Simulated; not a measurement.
`FC[CH2][SnH3]` + `CCO` → `CCOCCF` + `[SnH4]`  (substitution at a C–Sn bond)

Gas-phase electronic energies from the program, PBE0-D4/def2-TZVP geometries. CBS: MP2 limit from def2 TZ/QZ plus the TZ coupled-cluster correction, frozen cores. DFT in def2-TZVPP. def2 core potentials past Kr. For Sn outer-core shells are correlated without core-valence functions, which leaves a few kJ/mol of doubt a bond. One conformer a species, not always the lowest.

Problem. Is it downhill or uphill in electronic energy at CCSD(T)/CBS, and by how much? (Estimate.)

Solution. The program gave: Uphill: ΔE = +14.1 kcal/mol.

Problem. What do these levels give: LDA (SPW92), revPBE-D4, PBE0-D4, r2SCAN0-D4, B2PLYP, BLYP, BHLYP, CAM-B3LYP, CCSD/def2-SVP, HF/def2-TZVPP, CCSD(T)/def2-TZVPP, HF/def2-QZVPP? (An estimate is asked.)

Solution. The program gave: LDA (SPW92) 9.8, revPBE-D4 12.2, PBE0-D4 11.8, r2SCAN0-D4 11.3, B2PLYP 11.7, BLYP 11.2, BHLYP 9.4, CAM-B3LYP 9.4, CCSD/def2-SVP 6.3, HF/def2-TZVPP 7.1, CCSD(T)/def2-TZVPP 12.2, HF/def2-QZVPP 7.3 kcal/mol.

Largest T1 diagnostic among the species: 0.013.

Leaving LDA and LC-ωPBE aside and taking each functional with its dispersion term where it has one, the values, not all of them listed here, spread over 3.4 kcal/mol, from B97M-V to PBE-D4. LDA lies −2.4 kcal/mol from PBE without D4. In def2-TZVPP, CCSD(T) changes the Hartree–Fock value by +5.0 kcal/mol (the triples alone add +0.5 kcal/mol) and MP2 changes it by +7.4 kcal/mol. At CCSD(T), def2-SVP lies −7.7 kcal/mol from the extrapolated value and def2-TZVPP −1.9 kcal/mol.

Wall times of runs on species here (5 to 15 atoms): LC-wPBE/def2-TZVPP single point (3 runs), 0.85 to 2.2 s each; CCSD(T)/def2-SVP single point (4 runs), 0.6 to 11 s each; B97M-V/def2-TZVPP single point (4 runs), 2.1 to 8 s each; PBE0-D4/def2-TZVP vibrational analysis (4 runs), 22 s to 2.9 min each. They ran on 2 to 8 threads of various AMD EPYC and Arm Neoverse processors (where recorded). Some hosts were shared, and the program was a development build.
